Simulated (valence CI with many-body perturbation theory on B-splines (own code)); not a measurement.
Sensitivity of CI+MBPT for Rg7+

Computed by configuration interaction combined with many-body perturbation theory (CI+MBPT): four valence electrons over a frozen Dirac-Fock core [Rn] 5f14, radial functions for each j: 6 s, 6 p, 5 d, 5 f, 1 g, with the one-electron correlation potential Σ1, the two-electron term Σ2, the three-electron term Σ3, Breit, model QED; selected CI, second order for the rest, scaled by the run's own slope (own B-spline code, finite nucleus).

No measured spectrum was set against this ion. As an estimate, terms of the open shell hold to 2 to 4 % of their energy, and close levels can change places; different configurations can be misplaced against each other by 1,000 to 8,000 cm⁻¹. Only levels of the ground parity were solved; by the run's estimate the other parity begins above the list, which can be wrong where configurations are misplaced. The start configuration was taken from a lighter ion of the sequence.

The reference run has the lowest level (6d3/2^4) J=0 and an ionisation energy of 101.463 eV. Its largest variational space holds 10000 state functions.

Levels are named by their leading jj configuration (3d3/2^4 stands for four electrons in 3d with j = 3/2), which in mixed levels can hold well under half, so a name can repeat and another be missing. Letters in brackets count levels of one name in rising energy.

Changed runs:
A. size limit of the variational space 10000 → 1500; factor on the speed of light 1 → 10; QED terms on → off; second order for the rest on → off
B. correlating orbitals by l 3 3 3 3 1 → 6 4 2 1 2
C. box radius (bohr) 13.131 → 18.95
D. scale of Σ1 1 → -1 (bad on purpose)

Excitation energies of the reference run in cm⁻¹, and shifts in cm⁻¹:

```csv
Level,Reference,B,C,D
(6d3/2^3 6d5/2) J=1,23738,+15,-0.2,-4761
(6d3/2^3 6d5/2) J=2,34640,+3.7,-0.3,-5823
(6d3/2^3 6d5/2) J=4,36392,+0.5,-0.3,-5018
(6d3/2^3 6d5/2) J=3,38889,-4.0,-0.3,-5752
(6d3/2^2 6d5/2^2) J=0,56682,+27,-0.3,-9511
(6d3/2^2 6d5/2^2) J=2 [a],58538,+5.5,-0.4,-8808
(6d3/2^2 6d5/2^2) J=4 [a],59769,+18,-0.4,-9749
(6d3/2^2 6d5/2^2) J=3 [a],61107,+9.1,-0.4,-9413
(6d3/2^2 6d5/2^2) J=1,65874,+8.2,-0.4,-9862
(6d3/2^2 6d5/2^2) J=5,66042,+7.0,-0.5,-9714
(6d3/2^2 6d5/2^2) J=6,69638,+1.9,-0.5,-9843
(6d3/2^2 6d5/2^2) J=2 [b],71488,-6.5,-0.5,-9725
Ionisation energy (eV),101.463,+0.0042,-0.00048,-3.644
```

Run A ends with another lowest level, (6d3/2^2 6d5/2^2) J=0, and an ionisation energy of 103.317 eV.

Run times: 5 timed runs behind this needed 75 to 88 s of wall time each (median 84 s), on one thread of Arm Neoverse V1. The hosts were shared with other jobs, which can slow a run.
